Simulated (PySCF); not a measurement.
Isomers of C7H8F2.

All values: PBE0/pcSseg-1 (PySCF) at GFN2-xTB geometries, gas phase, one conformer each.

Task: Rank by HOMO–LUMO gap, highest first.
A. `[F:1][CH:2]([F:3])[C@@:4]12[C@H:5]3[CH2:6][C@@H:7]1[C@@H:8]2[CH2:9]3` with F1–C2–C4–C5 -59°
B. `[CH2:1]=[CH:2]/[CH:3]=[CH:4]\[C:5](=[CH2:6])[CH:7]([F:8])[F:9]` with C1–C2–C3–C4 -172°, C3–C4–C5–C6 -155°, C4–C5–C7–F8 141°
C. `C/C(F)=C1/CC/C1=C/F`
D. `[F:1][CH:2]([F:3])[C@@:4]12[CH:5]=[CH:6][CH2:7][C@@H:8]1[CH2:9]2` with F1–C2–C4–C5 79°
E. `[F:1][CH:2]([F:3])[C:4]1=[CH:5][C@@H:6]2[CH2:7][C@@H:8]2[CH2:9]1` with F1–C2–C4–C5 117°

Result: A (9.22 eV), D (7.15 eV), E (6.88 eV), C (5.43 eV), B (4.91 eV).

All values together:

```json
{"SMILES": "C/C(F)=C1/CC/C1=C/F", "μ (D)": "1.43", "HOMO (eV)": "-6.24", "LUMO (eV)": "-0.82", "lowest IAO charge (e)": "-0.450 (C)", "highest IAO charge (e)": "+0.297 (C)", "lowest Hirshfeld charge (e)": "-0.125 (C)", "highest Hirshfeld charge (e)": "+0.095 (C)"}
{"SMILES": "C=C/C=C\\C(=C)C(F)F", "μ (D)": "2.10", "HOMO (eV)": "-6.67", "LUMO (eV)": "-1.77", "lowest IAO charge (e)": "-0.304 (F)", "highest IAO charge (e)": "+0.437 (C)", "lowest Hirshfeld charge (e)": "-0.104 (F)", "highest Hirshfeld charge (e)": "+0.149 (C)"}
{"SMILES": "FC(F)C1=C[C@@H]2C[C@@H]2C1", "μ (D)": "2.63", "HOMO (eV)": "-7.06", "LUMO (eV)": "-0.18", "lowest IAO charge (e)": "-0.313 (F)", "highest IAO charge (e)": "+0.443 (C)", "lowest Hirshfeld charge (e)": "-0.117 (F)", "highest Hirshfeld charge (e)": "+0.144 (C)"}
{"SMILES": "FC(F)[C@@]12C=CC[C@@H]1C2", "μ (D)": "2.40", "HOMO (eV)": "-7.06", "LUMO (eV)": "0.09", "lowest IAO charge (e)": "-0.311 (F)", "highest IAO charge (e)": "+0.446 (C)", "lowest Hirshfeld charge (e)": "-0.117 (F)", "highest Hirshfeld charge (e)": "+0.148 (C)"}
{"SMILES": "FC(F)C1=CC=CCC1", "μ (D)": "2.56", "HOMO (eV)": "-6.60", "LUMO (eV)": "-1.18", "lowest IAO charge (e)": "-0.312 (F)", "highest IAO charge (e)": "+0.442 (C)", "lowest Hirshfeld charge (e)": "-0.116 (F)", "highest Hirshfeld charge (e)": "+0.144 (C)"}
{"SMILES": "FC(F)[C@@]12[C@H]3C[C@@H]1[C@@H]2C3", "μ (D)": "2.33", "HOMO (eV)": "-7.64", "LUMO (eV)": "1.57", "lowest IAO charge (e)": "-0.311 (F)", "highest IAO charge (e)": "+0.441 (C)", "lowest Hirshfeld charge (e)": "-0.119 (F)", "highest Hirshfeld charge (e)": "+0.143 (C)"}
```

Conformers: `[CH2:1]=[CH:2]/[CH:3]=[CH:4]\[C:5](=[CH2:6])[CH:7]([F:8])[F:9]` with C1–C2–C3–C4 -172°, C3–C4–C5–C6 -155°, C4–C5–C7–F8 141°; `[F:1][CH:2]([F:3])[C:4]1=[CH:5][C@@H:6]2[CH2:7][C@@H:8]2[CH2:9]1` with F1–C2–C4–C5 117°; `[F:1][CH:2]([F:3])[C@@:4]12[CH:5]=[CH:6][CH2:7][C@@H:8]1[CH2:9]2` with F1–C2–C4–C5 79°; `[F:1][CH:2]([F:3])[C:4]1=[CH:5][CH:6]=[CH:7][CH2:8][CH2:9]1` with F1–C2–C4–C5 115°, C4–C5–C6–C7 15°, C6–C7–C8–C9 -32°, C7–C8–C9–C4 44°, C2–C4–C9–C8 151°; `[F:1][CH:2]([F:3])[C@@:4]12[C@H:5]3[CH2:6][C@@H:7]1[C@@H:8]2[CH2:9]3` with F1–C2–C4–C5 -59°.

Cost: 6 timed runs behind this (PBE0/pcSseg-1 NMR shielding; inputs of 17 atoms) took 22 s to 1.9 min of wall time each (median 47 s), on one thread of various Arm Neoverse and Intel Xeon processors (where recorded). Some hosts were shared with other jobs.
